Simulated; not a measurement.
Born–Oppenheimer molecular dynamics of CH₈AlClSi₂ (13 atoms, charge 0, multiplicity 1). It starts from a relaxed structure.

These are results of RKS PBE0-D4/STO-3G, not measurements.

| Property | Result |
| --- | --- |
| ensemble | NVT, Langevin thermostat |
| time step | 2 fs |
| steps asked | 40 |
| set temperature | 1000 K |
| friction | 0.01 /fs |
| seed | 867933 |

Frames 2 fs apart, positions in Å, forces in eV/Å.

Velocities at 40.0 fs (Å/ps):

```
Si 1.88 -6.53 4.43
Al -7.67 0.09 3.74
C 0.72 5.44 0.20
Si -3.01 2.05 3.65
Cl 1.99 -2.67 2.67
H 3.57 -29.07 8.27
H 13.57 -7.07 36.36
H -36.75 7.20 50.39
H -6.75 -3.63 -6.47
H -35.81 15.21 1.21
H -30.90 17.21 24.26
H 5.77 -8.02 -12.59
H -2.25 38.80 -5.98
```

```xyz
13
Properties=species:S:1:pos:R:3:forces:R:3 time_fs=40.0 energy_less_start_eV=0.969 T=535
Si -2.217 0.622 0.305 -0.55 1.57 -1.98
Al -0.177 1.211 1.036 -0.34 1.21 -0.12
C 1.219 0.195 0.324 2.77 -2.89 0.52
Si 1.062 -1.534 -0.495 0.69 -1.34 -0.25
Cl 1.618 1.391 -1.001 -0.02 1.15 -1.02
H -2.670 1.541 -0.898 0.66 -1.85 1.90
H -2.244 -0.780 0.041 -0.11 -0.35 -0.72
H -3.203 0.704 1.301 -0.90 0.44 0.80
H 0.179 2.542 1.629 0.04 -0.22 0.31
H 2.202 0.114 0.874 -1.02 0.41 -0.06
H 1.684 -1.788 -1.810 -0.09 0.82 0.72
H -0.301 -1.833 -0.709 -0.88 -0.08 -0.06
H 1.580 -2.676 0.303 -0.26 1.14 -0.04
13
Properties=species:S:1:pos:R:3:forces:R:3 time_fs=42.0 energy_less_start_eV=0.901 T=582
Si -2.213 0.609 0.313 -2.58 1.01 1.51
Al -0.192 1.211 1.044 0.09 0.90 -0.31
C 1.225 0.199 0.325 -0.66 -2.49 -0.83
Si 1.056 -1.531 -0.488 -1.16 0.72 0.52
Cl 1.621 1.387 -0.996 0.04 1.25 -1.14
H -2.647 1.440 -0.847 0.19 -0.92 0.70
H -2.220 -0.796 0.093 -0.20 -0.49 -0.69
H -3.295 0.733 1.412 1.44 0.10 -1.60
H 0.156 2.538 1.628 0.10 -0.03 0.41
H 2.121 0.153 0.868 1.91 0.09 1.52
H 1.626 -1.724 -1.745 0.95 0.40 -1.26
H -0.312 -1.842 -0.729 -0.56 -0.01 0.15
H 1.578 -2.585 0.281 0.44 -0.52 1.02
13
Properties=species:S:1:pos:R:3:forces:R:3 time_fs=44.0 energy_less_start_eV=1.045 T=529
Si -2.212 0.597 0.324 -2.45 -1.33 4.30
Al -0.209 1.214 1.054 0.67 0.75 -0.42
C 1.229 0.195 0.325 -0.24 -1.93 0.27
Si 1.048 -1.527 -0.483 -2.39 1.40 0.97
Cl 1.623 1.387 -0.991 0.08 1.28 -1.17
H -2.624 1.311 -0.776 -0.74 0.82 -1.82
H -2.193 -0.840 0.114 -0.27 0.29 -0.41
H -3.334 0.764 1.458 2.05 -0.16 -2.22
H 0.134 2.539 1.650 0.09 -0.07 0.38
H 2.124 0.192 0.919 0.87 -0.07 0.71
H 1.603 -1.631 -1.721 1.41 0.13 -2.20
H -0.349 -1.835 -0.742 0.25 0.07 0.36
H 1.595 -2.523 0.303 0.68 -1.19 1.25
13
Properties=species:S:1:pos:R:3:forces:R:3 time_fs=46.0 energy_less_start_eV=0.830 T=661
Si -2.212 0.583 0.340 -1.73 -2.54 3.97
Al -0.225 1.219 1.064 1.30 0.46 -0.58
C 1.231 0.186 0.327 1.45 -1.12 2.32
Si 1.035 -1.522 -0.478 -0.66 0.10 0.15
Cl 1.625 1.387 -0.984 0.10 1.26 -1.11
H -2.632 1.223 -0.773 -0.96 1.24 -2.51
H -2.157 -0.888 0.120 -0.37 1.13 -0.07
H -3.295 0.783 1.421 1.38 -0.24 -1.56
H 0.123 2.528 1.683 0.08 0.02 0.40
H 2.171 0.214 0.999 -1.48 -0.28 -1.11
H 1.630 -1.531 -1.778 0.46 -0.04 -0.18
H -0.375 -1.821 -0.744 0.59 0.01 0.41
H 1.642 -2.512 0.388 -0.16 0.00 -0.12
13
Properties=species:S:1:pos:R:3:forces:R:3 time_fs=48.0 energy_less_start_eV=0.825 T=688
Si -2.212 0.567 0.362 -0.40 -1.61 -1.03
Al -0.240 1.226 1.073 1.93 0.20 -0.72
C 1.238 0.174 0.339 1.18 -0.32 2.79
Si 1.024 -1.520 -0.473 1.53 -0.44 -0.61
Cl 1.630 1.386 -0.976 0.07 1.14 -0.90
H -2.676 1.182 -0.853 0.03 0.05 -0.15
H -2.126 -0.897 0.123 -0.44 1.02 0.15
H -3.199 0.794 1.325 -1.10 0.07 0.85
H 0.120 2.510 1.732 0.05 0.08 0.38
H 2.173 0.230 1.043 -1.77 -0.45 -1.53
H 1.683 -1.423 -1.843 -0.56 -0.46 1.72
H -0.377 -1.805 -0.738 0.35 -0.13 0.30
H 1.681 -2.515 0.468 -0.87 0.86 -1.25
13
Properties=species:S:1:pos:R:3:forces:R:3 time_fs=50.0 energy_less_start_eV=1.269 T=531
Si -2.212 0.549 0.383 1.44 -0.59 -5.42
Al -0.251 1.234 1.083 2.53 0.26 -0.63
C 1.251 0.162 0.362 -1.50 0.20 1.01
Si 1.018 -1.521 -0.468 2.38 0.19 -0.85
Cl 1.636 1.386 -0.971 -0.01 0.84 -0.45
H -2.723 1.146 -0.930 0.80 -0.63 1.61
H -2.113 -0.871 0.127 -0.43 0.07 0.21
H -3.138 0.811 1.255 -3.83 0.68 3.41
H 0.127 2.496 1.809 -0.10 -0.23 0.13
H 2.105 0.235 1.039 0.48 -0.40 -0.04
H 1.727 -1.331 -1.848 -0.98 -0.88 2.22
H -0.375 -1.794 -0.731 0.09 -0.22 0.17
H 1.675 -2.493 0.498 -0.86 0.70 -1.38
13
Properties=species:S:1:pos:R:3:forces:R:3 time_fs=52.0 energy_less_start_eV=1.011 T=639
Si -2.211 0.530 0.399 -1.35 0.92 -3.36
Al -0.258 1.242 1.092 2.98 0.45 -0.27
C 1.260 0.148 0.390 -4.09 0.56 -1.18
Si 1.016 -1.525 -0.464 1.44 1.51 -0.79
Cl 1.640 1.390 -0.967 -0.12 0.48 0.06
H -2.738 1.087 -0.943 0.94 -0.56 1.85
H -2.126 -0.861 0.130 -0.36 -0.71 0.26
H -3.219 0.849 1.306 -1.23 -0.08 1.03
H 0.136 2.483 1.901 -0.30 -0.67 -0.28
H 2.063 0.226 1.033 2.79 -0.19 1.69
H 1.735 -1.283 -1.771 -0.66 -1.01 1.30
H -0.377 -1.788 -0.720 0.04 -0.22 0.07
H 1.625 -2.439 0.474 -0.09 -0.49 -0.38
13
Properties=species:S:1:pos:R:3:forces:R:3 time_fs=54.0 energy_less_start_eV=0.949 T=668
Si -2.212 0.510 0.412 -3.57 0.87 -0.41
Al -0.260 1.250 1.098 3.09 0.38 0.06
C 1.258 0.136 0.412 -1.45 1.31 0.67
Si 1.015 -1.524 -0.459 -0.75 2.44 0.38
Cl 1.643 1.394 -0.963 -0.24 0.22 0.34
H -2.720 1.010 -0.892 0.57 -0.02 0.83
H -2.148 -0.896 0.140 -0.28 -0.35 0.44
H -3.356 0.870 1.374 1.44 -0.82 -1.13
H 0.141 2.453 1.980 -0.40 -0.77 -0.52
H 2.135 0.218 1.081 0.03 -0.41 -0.36
H 1.722 -1.275 -1.636 0.69 -0.67 -1.32
H -0.374 -1.790 -0.699 -0.06 -0.16 -0.09
H 1.565 -2.398 0.437 0.91 -2.01 1.10
13
Properties=species:S:1:pos:R:3:forces:R:3 time_fs=56.0 energy_less_start_eV=1.262 T=529
Si -2.217 0.490 0.426 -3.46 -0.28 2.18
Al -0.257 1.258 1.106 2.76 -0.30 -0.10
C 1.258 0.129 0.435 -0.08 1.71 1.33
Si 1.014 -1.516 -0.452 -1.51 1.14 3.10
Cl 1.646 1.397 -0.961 -0.35 0.01 0.59
H -2.684 0.938 -0.806 -0.24 0.85 -1.42
H -2.176 -0.942 0.161 -0.17 0.23 0.58
H -3.445 0.859 1.384 2.35 -0.96 -1.60
H 0.139 2.396 2.028 -0.28 -0.27 -0.29
H 2.190 0.204 1.108 -1.34 -0.46 -1.22
H 1.739 -1.284 -1.539 1.93 -0.27 -3.45
H -0.367 -1.811 -0.670 -0.21 -0.05 -0.30
H 1.548 -2.438 0.446 0.60 -1.35 0.59
13
Properties=species:S:1:pos:R:3:forces:R:3 time_fs=58.0 energy_less_start_eV=0.919 T=730
Si -2.224 0.467 0.441 -2.36 -1.12 2.55
Al -0.251 1.263 1.115 2.08 -1.46 -0.78
C 1.258 0.127 0.457 -0.50 1.77 0.60
Si 1.012 -1.504 -0.440 1.03 -0.64 2.32
Cl 1.650 1.398 -0.960 -0.44 -0.12 0.81
H -2.657 0.914 -0.770 -0.53 1.13 -2.39
H -2.218 -0.988 0.196 -0.03 0.70 0.57
H -3.438 0.817 1.328 1.78 -0.66 -0.95
H 0.132 2.316 2.058 0.02 0.70 0.43
H 2.189 0.191 1.095 -0.80 -0.34 -0.72
H 1.834 -1.296 -1.562 0.30 -0.61 -1.18
H -0.360 -1.842 -0.656 -0.23 0.11 -0.42
H 1.560 -2.536 0.481 -0.32 0.55 -0.84
13
Properties=species:S:1:pos:R:3:forces:R:3 time_fs=60.0 energy_less_start_eV=0.853 T=764
Si -2.236 0.443 0.458 -0.21 -0.87 -1.40
Al -0.244 1.262 1.122 1.52 -1.76 -0.80
C 1.258 0.132 0.480 -2.10 1.53 -1.11
Si 1.012 -1.491 -0.422 2.87 -1.69 0.34
Cl 1.655 1.398 -0.958 -0.54 -0.19 0.95
H -2.650 0.947 -0.829 0.20 0.13 -0.16
H -2.260 -1.016 0.243 0.11 0.74 0.37
H -3.359 0.741 1.242 -0.84 0.23 1.00
H 0.127 2.261 2.114 0.08 0.90 0.55
H 2.165 0.176 1.046 1.10 -0.14 0.72
H 1.942 -1.323 -1.625 -1.52 -0.74 1.20
H -0.359 -1.863 -0.658 -0.02 0.31 -0.41
H 1.557 -2.614 0.484 -0.67 1.54 -1.26
13
Properties=species:S:1:pos:R:3:forces:R:3 time_fs=62.0 energy_less_start_eV=1.198 T=624
Si -2.250 0.418 0.473 2.55 -0.25 -4.52
Al -0.234 1.256 1.128 1.14 -0.93 0.25
C 1.254 0.141 0.499 -1.69 1.21 -1.58
Si 1.016 -1.480 -0.403 2.45 -1.83 -1.17
Cl 1.660 1.396 -0.956 -0.63 -0.20 0.98
H -2.632 0.985 -0.887 0.51 -0.68 1.43
H -2.300 -1.024 0.304 0.24 0.23 0.05
H -3.306 0.671 1.202 -3.62 1.12 2.89
H 0.124 2.253 2.200 -0.19 0.10 -0.34
H 2.187 0.157 1.012 1.23 -0.02 1.01
H 1.988 -1.376 -1.643 -2.04 -0.47 1.90
H -0.367 -1.861 -0.669 0.44 0.51 -0.30
H 1.527 -2.624 0.434 -0.39 1.21 -0.61
```

Of the whole run (80 fs, mean temperature of the second half 698 K): The mean temperature of the second half is 30 % below the set value. A step of 2 fs is long for free X–H stretches (periods near 10 fs) and can bias their spread and the temperature. A run of 0.08 ps of so small a system gives no equilibrium averages. The orbitals stay closed-shell, which can raise the energy where a bond breaks towards radicals; this wasn't checked here. Limits of this set-up: minimal basis.

The run took 4 min on 1 thread of Arm Neoverse N1, on a shared host, peak memory 0.14 GiB.
